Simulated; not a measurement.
All-electron atom: No11+ in [Rn] 5f5.

All-electron calculation, Dirac Kohn-Sham, LDA (Slater exchange, Perdew-Wang correlation), spin-unpolarised, spherical densities, finite nucleus; open shells fill j = l - 1/2 first; Fermi nuclear charge, rms radius 5.9 fm (estimated from 0.836 A^(1/3) + 0.57 fm). Program: a radial shooting solver on a logarithmic mesh with Libxc functionals.

Energy parts (hartree):
total: -36706.7742
kinetic: 47941.5330
electron-nucleus: -96856.1339
Hartree: 12763.8185
exchange-correlation: -555.9919

Orbitals (lengths in bohr, moments of r in powers of bohr; r(max) is where P^2 peaks):
[
 {"orbital": "1s1/2", "occ.": "2", "eigenvalue (hartree)": "-5496.865", "r(max)": "0.006643", "<1/r>": "149.3", "small-component weight": "1.63e-01"},
 {"orbital": "2s1/2", "occ.": "2", "eigenvalue (hartree)": "-1075.881", "r(max)": "0.04117", "<1/r>": "38.76", "small-component weight": "3.92e-02"},
 {"orbital": "2p1/2", "occ.": "2", "eigenvalue (hartree)": "-1043.606", "r(max)": "0.02832", "<1/r>": "38.89", "small-component weight": "3.95e-02"},
 {"orbital": "2p3/2", "occ.": "4", "eigenvalue (hartree)": "-805.5398", "r(max)": "0.03865", "<1/r>": "25.71", "small-component weight": "3.18e-02"},
 {"orbital": "3s1/2", "occ.": "2", "eigenvalue (hartree)": "-286.1574", "r(max)": "0.1170", "<1/r>": "13.90", "small-component weight": "1.36e-02"},
 {"orbital": "3p1/2", "occ.": "2", "eigenvalue (hartree)": "-270.9041", "r(max)": "0.1074", "<1/r>": "13.84", "small-component weight": "1.37e-02"},
 {"orbital": "3p3/2", "occ.": "4", "eigenvalue (hartree)": "-214.5956", "r(max)": "0.1277", "<1/r>": "10.34", "small-component weight": "1.14e-02"},
 {"orbital": "3d3/2", "occ.": "4", "eigenvalue (hartree)": "-190.5094", "r(max)": "0.09730", "<1/r>": "10.24", "small-component weight": "1.13e-02"},
 {"orbital": "3d5/2", "occ.": "6", "eigenvalue (hartree)": "-179.8589", "r(max)": "0.1025", "<1/r>": "9.620", "small-component weight": "1.07e-02"},
 {"orbital": "4s1/2", "occ.": "2", "eigenvalue (hartree)": "-82.83914", "r(max)": "0.2592", "<1/r>": "5.966", "small-component weight": "5.16e-03"},
 {"orbital": "4p1/2", "occ.": "2", "eigenvalue (hartree)": "-75.65945", "r(max)": "0.2539", "<1/r>": "5.868", "small-component weight": "5.08e-03"},
 {"orbital": "4p3/2", "occ.": "4", "eigenvalue (hartree)": "-60.20036", "r(max)": "0.2921", "<1/r>": "4.663", "small-component weight": "4.18e-03"},
 {"orbital": "4d3/2", "occ.": "4", "eigenvalue (hartree)": "-48.85634", "r(max)": "0.2783", "<1/r>": "4.495", "small-component weight": "3.97e-03"},
 {"orbital": "4d5/2", "occ.": "6", "eigenvalue (hartree)": "-46.14212", "r(max)": "0.2887", "<1/r>": "4.274", "small-component weight": "3.77e-03"},
 {"orbital": "4f5/2", "occ.": "6", "eigenvalue (hartree)": "-31.19990", "r(max)": "0.2395", "<1/r>": "4.045", "small-component weight": "3.43e-03"},
 {"orbital": "4f7/2", "occ.": "8", "eigenvalue (hartree)": "-30.43479", "r(max)": "0.2439", "<1/r>": "3.963", "small-component weight": "3.35e-03"},
 {"orbital": "5s1/2", "occ.": "2", "eigenvalue (hartree)": "-25.19174", "r(max)": "0.5234", "<1/r>": "2.743", "small-component weight": "1.86e-03"},
 {"orbital": "5p1/2", "occ.": "2", "eigenvalue (hartree)": "-22.15110", "r(max)": "0.5321", "<1/r>": "2.639", "small-component weight": "1.76e-03"},
 {"orbital": "5p3/2", "occ.": "4", "eigenvalue (hartree)": "-17.94934", "r(max)": "0.6055", "<1/r>": "2.184", "small-component weight": "1.43e-03"},
 {"orbital": "5d3/2", "occ.": "4", "eigenvalue (hartree)": "-13.43557", "r(max)": "0.6344", "<1/r>": "1.989", "small-component weight": "1.23e-03"},
 {"orbital": "5d5/2", "occ.": "6", "eigenvalue (hartree)": "-12.78920", "r(max)": "0.6562", "<1/r>": "1.904", "small-component weight": "1.16e-03"},
 {"orbital": "6s1/2", "occ.": "2", "eigenvalue (hartree)": "-9.07074", "r(max)": "1.034", "<1/r>": "1.287", "small-component weight": "5.97e-04"},
 {"orbital": "6p1/2", "occ.": "2", "eigenvalue (hartree)": "-7.95802", "r(max)": "1.087", "<1/r>": "1.205", "small-component weight": "5.37e-04"},
 {"orbital": "5f5/2", "occ.": "5", "eigenvalue (hartree)": "-7.54769", "r(max)": "0.7294", "<1/r>": "1.560", "small-component weight": "8.15e-04"},
 {"orbital": "5f7/2", "occ.": "0", "eigenvalue (hartree)": "-7.41842", "r(max)": "0.7411", "<1/r>": "1.531", "small-component weight": "7.92e-04"},
 {"orbital": "6p3/2", "occ.": "4", "eigenvalue (hartree)": "-6.90318", "r(max)": "1.233", "<1/r>": "1.033", "small-component weight": "4.39e-04"}
]

The highest occupied level is 6p3/2 at -187.85 eV. The configuration is held as typed, so some empty levels lie below it. Summed over all electrons, <r^2> = 28.86 bohr^2, which gives a Langevin (diamagnetic) susceptibility term of -22.9 x 10^-6 cm^3/mol. For comparison, the ionisation energy in NIST's Atomic Spectra Database is 216 eV (theoretical). In exact Kohn-Sham theory the highest level is minus the ionisation energy, but local and semilocal functionals leave it too shallow, through self-interaction and a potential that decays too fast; potentials with the right tail come closer. The density falls to 0.001 e/bohr^3 at r = 2.54 bohr.

Beside tabulated values, note that spin-unpolarised runs miss the spin-polarisation part of the exchange energy of open shells.

Time and hardware: the run behind this took 0.32 s of wall time on one thread (processor not recorded).
